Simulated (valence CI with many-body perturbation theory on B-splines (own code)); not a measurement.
E1 transitions of Ts¹¹²⁺

Calculated by relativistic CI+MBPT: three valence electrons over a frozen Dirac-Fock core [He], radial functions for each j: 11 s, 11 p, 10 d, 8 f, 5 g, 2 h, with the one-electron correlation potential Σ1, the two-electron term Σ2, the three-electron term Σ3, Breit, model QED; selected CI, second order for the rest, scaled by the run's own slope (own B-spline code, finite nucleus).

The last digits are not significant, and no measured levels were compared; by estimate large intervals hold to a few tenths of a per cent, small ones and those within an open d or f shell to about a per cent. The start configuration was taken from a lighter ion of the sequence.

Lines 151 to 200 of 600 in falling wavelength, among levels below 56301 eV, chosen from the strongest by gf and those to the six lowest levels. Wavelengths and rates use the calculated energies. Electric multipoles are in the length gauge, E1 and E2 with the static RPA response of the core. Weak lines are less certain than strong ones. Lines between different terms over intervals too small for the method are left out, as are lines whose strength nearly cancels. Where a level lies close to another of its J and parity, the split of strength between their lines is uncertain. The highest levels of a list are the least certain.

Levels are named by their leading jj configuration (3d3/2^4 stands for four electrons in 3d with j = 3/2), which in mixed levels can hold well under half, so a name can repeat and another be missing. Letters in brackets count levels of one name in rising energy.

```tsv
λ vac (Å)	Upper	Lower	A (s⁻¹)	S (a.u.) with core polarisation	S without
5.693	(2s 2p1/2 6g9/2) J=7/2	(2s 2p1/2 5f7/2) J=5/2	1.69e+14	1.23e-01	1.23e-01
5.691	(2s 2p1/2 6h9/2) J=7/2	(2s 2p1/2 5g7/2) J=5/2	2.51e+14	1.83e-01	1.83e-01
5.691	(2s 2p1/2 6h9/2) J=9/2 [b]	(2s 2p1/2 5g7/2) J=7/2 [b]	2.54e+14	2.31e-01	2.31e-01
5.691	(2s 2p1/2 6h9/2) J=7/2	(2s 2p1/2 5g7/2) J=7/2 [b]	1.66e+13	1.20e-02	1.20e-02
5.691	(2s 2p1/2 6h9/2) J=9/2 [a]	(2s 2p1/2 5g7/2) J=7/2 [a]	2.67e+14	2.43e-01	2.43e-01
5.691	(2s^2 6h9/2) J=9/2	(2s^2 5g7/2) J=7/2	2.67e+14	2.43e-01	2.43e-01
5.691	(2s 2p1/2 6h9/2) J=11/2	(2s 2p1/2 5g7/2) J=9/2	2.67e+14	2.92e-01	2.92e-01
5.691	(2s 2p1/2 6h9/2) J=9/2 [b]	(2s 2p1/2 5g7/2) J=9/2	1.32e+13	1.20e-02	1.20e-02
5.691	(2s 2p1/2 6g9/2) J=7/2	(2s 2p1/2 5f7/2) J=7/2 [b]	1.12e+13	8.12e-03	8.12e-03
5.691	(2s 2p1/2 6g9/2) J=9/2 [b]	(2s 2p1/2 5f7/2) J=7/2 [b]	1.72e+14	1.56e-01	1.56e-01
5.689	(2s^2 6g9/2) J=9/2	(2s^2 5f7/2) J=7/2	1.81e+14	1.64e-01	1.64e-01
5.689	(2s 2p1/2 6g9/2) J=9/2 [a]	(2s 2p1/2 5f7/2) J=7/2 [a]	1.35e+14	1.22e-01	1.22e-01
5.688	(2s 2p1/2 6g9/2) J=11/2	(2s 2p1/2 5f7/2) J=9/2	1.81e+14	1.97e-01	1.97e-01
5.688	(2s 2p1/2 6g9/2) J=9/2 [b]	(2s 2p1/2 5f7/2) J=9/2	8.95e+12	8.12e-03	8.12e-03
5.656	(2s 2p1/2 6f5/2) J=7/2	(2s 2p1/2 5d5/2) J=7/2	7.61e+12	5.44e-03	5.44e-03
5.551	(2s 2p1/2 6g7/2) J=5/2	(2s 2p1/2 5f5/2) J=3/2	1.58e+14	7.98e-02	7.98e-02
5.549	(2s 2p1/2 6g7/2) J=7/2 [b]	(2s 2p1/2 5f5/2) J=5/2 [b]	1.63e+14	1.10e-01	1.10e-01
5.549	(2s 2p1/2 6g7/2) J=5/2	(2s 2p1/2 5f5/2) J=5/2 [b]	1.94e+13	9.80e-03	9.80e-03
5.548	(2s 2p1/2 6g7/2) J=7/2 [a]	(2s 2p1/2 5f5/2) J=5/2 [a]	1.77e+14	1.20e-01	1.20e-01
5.547	(2s^2 6f7/2) J=7/2	(2s 2p1/2 5p3/2) J=5/2	1.77e+13	1.19e-02	1.19e-02
5.546	(2s^2 6g7/2) J=7/2	(2s^2 5f5/2) J=5/2	1.75e+14	1.18e-01	1.18e-01
5.545	(2s 2p1/2 6g7/2) J=9/2	(2s 2p1/2 5f5/2) J=7/2	1.77e+14	1.49e-01	1.49e-01
5.545	(2s 2p1/2 6g7/2) J=7/2 [b]	(2s 2p1/2 5f5/2) J=7/2	1.45e+13	9.79e-03	9.79e-03
5.539	(2s 2p1/2 6f7/2) J=5/2	(2s 2p1/2 5d5/2) J=3/2	1.03e+14	5.19e-02	5.19e-02
5.538	(2s 2p1/2 6f7/2) J=7/2 [b]	(2s 2p1/2 5d5/2) J=5/2 [b]	1.06e+14	7.13e-02	7.13e-02
5.537	(2s 2p1/2 6f7/2) J=5/2	(2s 2p1/2 5d5/2) J=5/2 [b]	1.25e+13	6.31e-03	6.31e-03
5.536	(2s 2p1/2 6f7/2) J=7/2 [a]	(2s 2p1/2 5d5/2) J=5/2 [a]	1.16e+14	7.75e-02	7.75e-02
5.534	(2s 2p1/2 6f7/2) J=9/2	(2s 2p1/2 5d5/2) J=7/2	1.16e+14	9.69e-02	9.69e-02
5.533	(2s 2p1/2 6f7/2) J=7/2 [b]	(2s 2p1/2 5d5/2) J=7/2	9.41e+12	6.29e-03	6.29e-03
5.529	(2s^2 6f7/2) J=7/2	(2s^2 5d5/2) J=5/2	9.81e+13	6.55e-02	6.55e-02
5.441	(2s 2p1/2 6d3/2) J=5/2	(2s 2p1/2 5p3/2) J=5/2	1.00e+13	4.79e-03	4.79e-03
5.221	(2s 2p1/2 6f5/2) J=3/2	(2s 2p1/2 5d3/2) J=1/2	7.89e+13	2.22e-02	2.22e-02
5.218	(2s 2p1/2 6f5/2) J=3/2	(2s 2p1/2 5d3/2) J=3/2 [b]	2.52e+13	7.06e-03	7.06e-03
5.218	(2s 2p1/2 6f5/2) J=5/2 [b]	(2s 2p1/2 5d3/2) J=3/2 [b]	8.72e+13	3.67e-02	3.67e-02
5.213	(2s 2p1/2 6f5/2) J=5/2 [a]	(2s 2p1/2 5d3/2) J=3/2 [a]	1.04e+14	4.36e-02	4.36e-02
5.212	(2s^2 6f5/2) J=5/2	(2s^2 5d3/2) J=3/2	1.05e+14	4.39e-02	4.39e-02
5.211	(2s 2p1/2 6f5/2) J=5/2 [b]	(2s 2p1/2 5d3/2) J=5/2	1.67e+13	7.01e-03	7.01e-03
5.211	(2s 2p1/2 6f5/2) J=7/2	(2s 2p1/2 5d3/2) J=5/2	1.03e+14	5.75e-02	5.75e-02
5.194	(2s 2p1/2 6d5/2) J=7/2	(2s 2p1/2 5p3/2) J=5/2	5.37e+13	2.97e-02	2.97e-02
5.192	(2s 2p1/2 6d5/2) J=3/2	(2s 2p1/2 5p3/2) J=1/2	4.74e+13	1.31e-02	1.31e-02
5.192	(2s 2p1/2 6d5/2) J=5/2 [b]	(2s 2p1/2 5p3/2) J=3/2 [b]	5.32e+13	2.21e-02	2.21e-02
5.191	(2s 2p1/2 6d5/2) J=5/2 [a]	(2s 2p1/2 5p3/2) J=3/2 [a]	6.31e+13	2.61e-02	2.61e-02
5.186	(2s^2 6d5/2) J=5/2	(2s^2 5p3/2) J=3/2	6.30e+13	2.60e-02	2.60e-02
5.179	(2s 2p1/2 6d5/2) J=7/2	(2s^2 5d5/2) J=5/2	9.50e+12	5.21e-03	5.21e-03
4.648	(2s 2p1/2 6p1/2) J=3/2	(2s 2p1/2 5s) J=1/2 [b]	2.60e+13	5.15e-03	5.15e-03
4.641	(2p1/2^2 6p1/2) J=1/2	(2p1/2^2 5s) J=1/2	5.91e+13	5.83e-03	5.83e-03
4.633	(2s 2p1/2 6p1/2) J=1/2 [a]	(2s 2p1/2 5s) J=1/2 [a]	5.76e+13	5.65e-03	5.65e-03
4.632	(2s 2p1/2 6p1/2) J=3/2	(2s 2p1/2 5s) J=3/2	3.29e+13	6.46e-03	6.46e-03
4.625	(2s^2 6p1/2) J=1/2	(2s^2 5s) J=1/2	5.89e+13	5.76e-03	5.76e-03
4.618	(2s 2p1/2 6p1/2) J=1/2 [b]	(2s 2p1/2 5s) J=3/2	5.05e+13	4.91e-03	4.91e-03
```

The calculation behind this needed 1.9 min on one thread of Arm Neoverse V2. The host was shared, so the time is rough.
